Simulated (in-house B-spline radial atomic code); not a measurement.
Orbital energies and mean radii along the 6-electron series, configuration [He] 2s2 2p2. The effective charge is n√(-2ε), a non-relativistic measure. Computed with an all-electron radial atomic-structure program (B-spline basis): Dirac-Hartree-Fock, average of the configuration, finite nuclei.

For ions that NIST doesn't list, the configuration is carried over from the isoelectronic series.

```csv
ion,Z,energy of 2p1/2 (Eh),mean radius of 2p1/2 (bohr),energy of 2s1/2 (Eh),mean radius of 2s1/2 (bohr),energy of 2p3/2 (Eh),mean radius of 2p3/2 (bohr),effective charge of 2p1/2
Sg100+,106,-1661.78,0.034204,-1679.75,0.043564,-1350.05,0.0457,115.3
Bh101+,107,-1705.54,0.033549,-1723.61,0.042832,-1377.55,0.045207,116.81
Hs102+,108,?,?,?,?,?,?,?
Mt103+,109,-1796.52,0.032256,-1814.59,0.041395,-1433.48,0.044248,119.88
Ds104+,110,-1843.85,0.031618,-1861.8,0.040689,-1461.91,0.043781,121.45
Rg105+,111,?,?,?,?,?,?,?
Cn106+,112,-1942.5,0.030356,-1960.02,0.039298,-1519.7,0.04287,124.66
```

Q: Fill in the row of Hs102+.

A: energy of 2p1/2 (Eh): -1750.44; mean radius of 2p1/2 (bohr): 0.032899; energy of 2s1/2 (Eh): -1768.59; mean radius of 2s1/2 (bohr): 0.042108; energy of 2p3/2 (Eh): -1405.36; mean radius of 2p3/2 (bohr): 0.044723; effective charge of 2p1/2: 118.34.

Q: Fill in the row of Rg105+.

A: energy of 2p1/2 (Eh): -1892.5; mean radius of 2p1/2 (bohr): 0.030984; energy of 2s1/2 (Eh): -1910.29; mean radius of 2s1/2 (bohr): 0.039989; energy of 2p3/2 (Eh): -1490.64; mean radius of 2p3/2 (bohr): 0.043322; effective charge of 2p1/2: 123.04.

Q: How does the screening of 2p1/2 change?

A: Z less the effective charge goes from -9.30 at Z = 106 to -12.66 at Z = 112.

Cost: 7 timed runs behind this took 0.26 to 0.44 s of wall time each (median 0.4 s), on one thread (processor not recorded).
